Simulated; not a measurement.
C₆H₁₃N₂, charge -1, singlet, geometry from GFN2-xTB (a state made from the parent by changing its charge) (a gas-phase anion, which may not be bound at this level); MP2/STO-3G.

Here is a job for the program.
Input:
```yaml
crystal:
  periodic: [false, false, false]
  atoms:
    - {symbol: C, position_ang: [2.74901732, 0.20059176, 0.47162256]}
    - {symbol: C, position_ang: [1.37774268, 0.30187835, -0.19698174]}
    - {symbol: N, position_ang: [1.43394256, 0.84588122, -1.38567019]}
    - {symbol: N, position_ang: [0.42742750, -0.18797426, 0.57377218]}
    - {symbol: C, position_ang: [-0.95517514, -0.23427438, 0.19940476]}
    - {symbol: C, position_ang: [-1.23936253, -1.11618671, -1.04288859]}
    - {symbol: C, position_ang: [-1.68995621, -0.88282262, 1.39404339]}
    - {symbol: C, position_ang: [-1.59192643, 1.16107376, -0.02318718]}
    - {symbol: H, position_ang: [3.24721346, 1.16939265, 0.45257520]}
    - {symbol: H, position_ang: [3.37421879, -0.51099719, -0.06899904]}
    - {symbol: H, position_ang: [2.62929872, -0.13432790, 1.49938523]}
    - {symbol: H, position_ang: [0.51490875, 0.90487194, -1.83189238]}
    - {symbol: H, position_ang: [-0.74286950, -0.70879924, -1.91961954]}
    - {symbol: H, position_ang: [-0.84751480, -2.11733855, -0.87003258]}
    - {symbol: H, position_ang: [-2.31175744, -1.18233958, -1.24188820]}
    - {symbol: H, position_ang: [-1.52967732, -0.28320210, 2.28691874]}
    - {symbol: H, position_ang: [-2.76178115, -0.96483134, 1.20403838]}
    - {symbol: H, position_ang: [-1.28175581, -1.87421361, 1.57561228]}
    - {symbol: H, position_ang: [-1.11246292, 1.66920956, -0.85564952]}
    - {symbol: H, position_ang: [-2.66195125, 1.07727425, -0.22825414]}
    - {symbol: H, position_ang: [-1.44749812, 1.76839117, 0.86901238]}
basis:
  gaussian:
    orbitals: STO-3G
total_charge: -1
magnetization: {spin_polarized: false}
correlation: {method: mp2, electrons: outside_noble_gas}
accuracy: high
```

What the program printed (banner, timings and long lists left out):

```
Functional definition: HF
1277 factors; integrals over basis functions are off by at most 3.5e-9 eV
mean field evaluation 1: about -9228.0975 eV, gradient 3.5e1 eV
mean field evaluation 2: about -9228.6593 eV, gradient 3.5e1 eV
mean field evaluation 4: about -9232.6404 eV, gradient 2.3e0 eV
mean field evaluation 8: about -9232.6630 eV, gradient 4.7e-5 eV
mean field -9232.65888599 eV, -339.2939559390 hartree, gradient 2.1e-8 eV, S^2 0.000000; 0 other end points of the search recorded, 0 dependent functions left out
8 core orbitals not correlated
reference -9232.65888599 eV, -339.2939559390 hartree; 24, 24 occupied and 21, 21 virtual orbitals, 1277 factors
second order -11.36022557 eV of doubles, -0.00000000 eV of singles
Total energy: -9244.01911156 eV, -339.7114365285 hartree
```
